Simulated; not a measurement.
**A basis-limit estimate, worked out**

An elementary step of CH4F2OSi, closed shell (CH₄F₂OSi ([CH3][Si]([OH])([F])[F]) → CH₂F₂Si ([CH2][Si]([F])[F]) + H₂O (still joined by a long Si–O bond); bonds formed: O2–H4; bonds broken: C3–H4; bonds weakened to dative contacts: Si1–O2). “Start” is the structure reached by relaxing down from the saddle towards the reactants; PBE0-D4/def2-TZVP structures. The saddle:

```xyz
9
angstrom
Si -0.6452 0.0417 0.3821
O 1.1291 0.3711 0.8886
C -0.2163 -0.6619 -1.1314
H 1.3068 0.0162 -0.0712
F -1.1781 1.5294 0.5436
F -1.1153 -0.7569 1.6614
H 1.4285 1.2800 1.0267
H -0.3081 -1.7345 -1.2669
H -0.4014 -0.0852 -2.0330
```

Computed with an electronic-structure code (basis: def2-TZVPP and def2-QZVPP); correlated methods freeze the cores.

Energies in eV:

| quantity | saddle | start |
| --- | --- | --- |
| Hartree–Fock, triple zeta (X = 3) | -16411.17830 | -16415.30010 |
| Hartree–Fock, quadruple zeta (X = 4) | -16411.84527 | -16415.97993 |
| MP2 correlation, X = 3 | -28.54839 | -28.02541 |
| MP2 correlation, X = 4 | -31.00682 | -30.47591 |
| CCSD(T) correlation, X = 3 | -29.97443 | -29.47273 |

Problem. Work out the barrier at the basis limit: extrapolate Hartree–Fock as E(X) = E∞ + A exp(−7.88 √X) and the MP2 correlation as E(X) = E∞ + B X^−2.97 (the exponents that Neese and Valeev fitted for def2-TZVPP and QZVPP), then add CCSD(T) − MP2 in triple zeta.

Solution. Each step is linear, so take the differences first (saddle − start): Hartree–Fock 4.12180 (X = 3) and 4.13466 (X = 4); MP2 correlation -0.52298 and -0.53091; CCSD(T) correlation -0.50170.
Two points give E∞ = E(4) + w [E(4) − E(3)], with w = 1/(exp(7.88 (2 − √3)) − 1) = 0.1377 for Hartree–Fock and w = 1/((4/3)^2.97 − 1) = 0.7407 for the correlation.
Hartree–Fock: 4.13466 + 0.1377 × 0.01286 = 4.1364 eV.
MP2 correlation: -0.53091 + 0.7407 × (-0.00793) = -0.5368 eV.
CCSD(T) − MP2: -0.50170 − (-0.52298) = 0.0213 eV.
Sum: 4.1364 + (-0.5368) + 0.0213 = 3.6209 eV, or 83.50 kcal/mol. Plain CCSD(T) in triple zeta gives 3.6201 eV, so the larger basis shifts the result by 0.0008 eV.

No T1 diagnostic of these runs exceeds 0.012.

Labels in which every atom is bracketed show which atoms are joined, not bond orders.

For scale, one of the runs: CCSD(T)/def2-TZVPP, 222 basis functions, launched by `dft run in.yaml --threads 4 --pin off --events-out ev --progress --plain --max-ram 9574MiB`. Hardware: 4 CPU threads of an Arm Neoverse V2, shared host. Wall time 97 s; peak host memory 3.7 GiB.
